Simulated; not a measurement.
Species: N II. Configuration: [He] 2s1 2p2 3p1 (not the ground configuration).

All-electron calculation, Dirac Kohn-Sham, PBE, spin-unpolarised, spherical densities, finite nucleus; open shells fill j = l - 1/2 first; Fermi nuclear charge, rms radius 2.5582 fm. Program: a radial shooting solver on a logarithmic mesh with Libxc functionals.

Energy parts (eV):
total: -1436.515
kinetic: 1434.927
electron-nucleus: -3255.441
Hartree: 541.880
exchange-correlation: -157.881

Orbitals (lengths in bohr, moments of r in powers of bohr; r(max) is where P^2 peaks; r(90%) holds 90 % of the orbital's charge):
| orbital | occ. | eigenvalue (eV) | r(max) | r(90%) |
|---|---|---|---|---|
| 1s1/2 | 2 | -415.3754 | 0.1481 | 0.411 |
| 2s1/2 | 1 | -41.5573 | 0.9613 | 1.85 |
| 2p1/2 | 2 | -29.8833 | 0.8692 | 1.92 |
| 2p3/2 | 0 | -29.8545 | 0.8699 | 1.92 |
| 3p1/2 | 1 | -6.6026 | 3.801 | 6.33 |
| 3p3/2 | 0 | -6.5995 | 3.803 | 6.33 |

The highest occupied level is 3p1/2 at -6.603 eV. The configuration is held as typed, so some empty levels lie below it. The electron density at the nucleus is 208.1 e/bohr^3. The density falls to 0.001 e/bohr^3 at r = 4.49 bohr.

Timing: the calculation behind this needed 0.04 s (wall time) on one thread (processor not recorded).
